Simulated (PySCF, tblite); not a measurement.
Isomers of C2H13O2PSi3. Method: GFN2-xTB as coded in tblite; computed harmonic values from a numerical Hessian at the method's own geometry, unscaled. Errors from tens to a few hundred cm⁻¹ against measured bands are possible. Modes of hydrogen on phosphorus and silicon can be 10 to 20 % off. One conformer each.

Electronic energies: PBE0/pcSseg-1 single points on the GFN2-xTB geometries (PySCF, gas phase).

| SMILES | electronic energy, lowest = 0 (kcal/mol) |
| --- | --- |
| CO[Si@@H](O[SiH3])[Si@@H](C)P | 0.0 |
| CO[SiH](OC)P([SiH3])[SiH3] | 20.5 |
| CCO[SiH2]O[Si@@H]([SiH3])P | 1.5 |

Question: How do GFN2-xTB zero-point energies change the relative energies?

Answer: 
```
                       SMILES  ZPE (kcal/mol)  of it from modes above 1550 cm⁻¹  electronic (kcal/mol)  with ZPE, lowest = 0 (kcal/mol)  lowest mode (cm⁻¹)  rings
CO[Si@@H](O[SiH3])[Si@@H](C)P            88.6                              48.2                    0.0                              0.0                   9      0
   CCO[SiH2]O[Si@@H]([SiH3])P            88.2                              47.0                    1.5                              1.2                 15i      0
   CO[SiH](OC)P([SiH3])[SiH3]            88.8                              47.8                   20.5                             20.8                  26      0
```

The zero-point energies span 0.6 kcal/mol, from `CCO[SiH2]O[Si@@H]([SiH3])P` to `CO[SiH](OC)P([SiH3])[SiH3]`. Slightly imaginary modes are left out of the zero-point energy: `CCO[SiH2]O[Si@@H]([SiH3])P` 14.5i cm⁻¹. The order is unchanged.

Question: And how do the electronic energies of GFN2-xTB itself compare?

Answer: `CO[Si@@H](O[SiH3])[Si@@H](C)P` 6.9; `CCO[SiH2]O[Si@@H]([SiH3])P` 0.0; `CO[SiH](OC)P([SiH3])[SiH3]` 29.0 kcal/mol, lowest = 0. Against the energies above, taken from the same isomer `CO[Si@@H](O[SiH3])[Si@@H](C)P`, the largest difference is 8.4 kcal/mol.

Wall times with 21 atoms in the input: PBE0/pcSseg-1 NMR shielding in PySCF (3 runs), 46 to 80 s each. They ran on one thread of Arm Neoverse V2 or Intel Xeon at 2.7 GHz. The times give a sense of scale. The hosts were shared, so the times are rough.
